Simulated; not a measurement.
Calculated with an electronic-structure code (gas phase, PBE0-D4/def2-TZVP geometries, no zero-point term in ΔE). CBS: MP2 limit from def2 TZ/QZ plus the TZ coupled-cluster correction, frozen cores. This one scheme is used for every species. Functionals use def2-TZVPP. B3LYP here is the variant with VWN-RPA as its local correlation; programs differ in this. One conformer a species, not always the lowest.

`CO[SiH2]S[SiH3]` + NH₃ → `N[SiH2]S[SiH3]` + CH₃OH  (ligand exchange at the Si–O bond)

Question: Is it downhill or uphill in electronic energy at CCSD(T)/CBS, and by how much? (An estimate is asked.)

Answer: The calculation gave: Uphill: ΔE = +48.7 kJ/mol.

Question: What do these levels give: PBE-D4, ωB97X-V, ωB97M-V, B2PLYP, PBE, PBE0, B3LYP, MP2/def2-TZVPP, SCS-MP2/def2-TZVPP, CCSD/def2-TZVPP, MP2/CBS(def2), CCSD/CBS(def2)? (An estimate is asked.)

Answer: The calculation gave: PBE-D4 44.6, ωB97X-V 47.9, ωB97M-V 48.0, B2PLYP 47.3, PBE 40.6, PBE0 40.6, B3LYP 44.0, MP2/def2-TZVPP 50.0, SCS-MP2/def2-TZVPP 49.7, CCSD/def2-TZVPP 48.3, MP2/CBS(def2) 49.4, CCSD/CBS(def2) 47.7 kJ/mol.

Largest T1 diagnostic among the species: 0.012.

In def2-TZVPP, CCSD(T) changes the Hartree–Fock value by +3.1 kJ/mol (the triples alone add +1.0 kJ/mol) and MP2 changes it by +3.8 kJ/mol. The D4 term adds +6.1 kJ/mol with B3LYP and +3.7 kJ/mol with PBE0; it sums over pairs of atoms, weighted by their polarisabilities, and B3LYP, whose exchange is more repulsive, gets the larger term.

Wall times of runs on species here (4 to 13 atoms): PBE-D4/def2-TZVPP single point (4 runs), 1.1 to 3.6 s each; B97M-V/def2-TZVPP single point (3 runs), 1.2 to 14 s each; PBE0-D4/def2-TZVP relaxation (4 runs), 2.4 to 46 s each; CCSD(T)/def2-TZVPP single point (4 runs), 1.6 s to 4.9 min each. They ran on 2 to 4 threads of AMD EPYC 7R13 or Arm Neoverse V1 (where recorded). Some hosts were shared with other jobs. The program was a development build.
